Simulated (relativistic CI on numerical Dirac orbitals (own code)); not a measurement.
# Cn65+: q coefficients and field-shift factors

Calculated at this level of theory: Dirac-Coulomb-Breit CI, separate exchange-only KLI orbitals for each configuration, derivatives by finite differences, unscaled Slater integrals, QED left out (own radial code, finite nucleus).

Configurations in the expansion (outside the closed core [Ar] 3d10): 4s²4p⁶4d¹⁰4f, 4s²4p⁶4d⁹4f², 4s²4p⁵4d¹⁰4f², 4s²4p⁶4d¹⁰5s, 4s²4p⁶4d¹⁰5p, 4s4p⁶4d¹⁰4f², 4s²4p⁶4d⁹4f5s, 4s²4p⁶4d¹⁰5d. Levels of other configurations are missing.

With x = (α/α₀)² − 1 an excitation energy changes as ω = ω₀ + qx; K = 2q/ω₀ is the relative enhancement. Terms are leading LS components, so labels can repeat. The field-shift factor is F = δν/δ⟨r²⟩ for the transition from the lowest level.

Lowest level 4s²4p⁶4d¹⁰4f ²F°5/2.

```csv
Level,ω₀ (cm⁻¹),q (cm⁻¹),F (GHz/fm²)
4s²4p⁶4d¹⁰4f ²F°7/2,375531,348200,130
4s²4p⁶4d⁹4f² ⁴F5/2,3102807,30410,550
4s²4p⁶4d⁹4f² ⁴F3/2,3108805,41290,551
4s²4p⁶4d⁹4f² ⁴G7/2,3141436,32780,554
4s²4p⁶4d⁹4f² ²K13/2,3155510,17330,552
4s²4p⁶4d⁹4f² ⁴H9/2,3179192,24290,552
4s²4p⁶4d⁹4f² ⁴I11/2,3197109,20880,555
4s²4p⁶4d⁹4f² ²D5/2,3197539,34890,559
4s²4p⁶4d⁹4f² ⁴G7/2,3237474,28420,559
4s²4p⁶4d⁹4f² ⁴D3/2,3238497,39910,561
4s²4p⁶4d⁹4f² ⁴P1/2,3266231,41080,556
4s²4p⁶4d⁹4f² ²H9/2,3271355,26670,561
4s²4p⁶4d⁹4f² ²D5/2,3396984,47060,572
4s²4p⁶4d⁹4f² ⁴F7/2,3463071,375100,678
4s²4p⁶4d⁹4f² ⁴K15/2,3495250,362800,679
4s²4p⁶4d⁹4f² ⁴G9/2,3500294,379100,683
4s²4p⁶4d⁹4f² ⁴F5/2,3506090,379200,681
4s²4p⁶4d⁹4f² ⁴H11/2,3522042,369800,679
4s²4p⁶4d⁹4f² ²G7/2,3530001,376400,684
4s²4p⁶4d⁹4f² ⁴H13/2,3535147,366100,681
4s²4p⁶4d⁹4f² ²H9/2,3555311,370400,684
4s²4p⁶4d⁹4f² ²L17/2,3559007,361600,685
4s²4p⁶4d⁹4f² ⁴D5/2,3561644,378200,685
```

At this charge energies of transitions that change n are usually good to better than 1 %, and those within a shell (Δn = 0) to a few per cent.

(1) Which transition from the lowest level has the largest |K|?

Answers

(1) 4s²4p⁶4d¹⁰4f ²F°7/2 at 375531 cm⁻¹, K = 1.85.
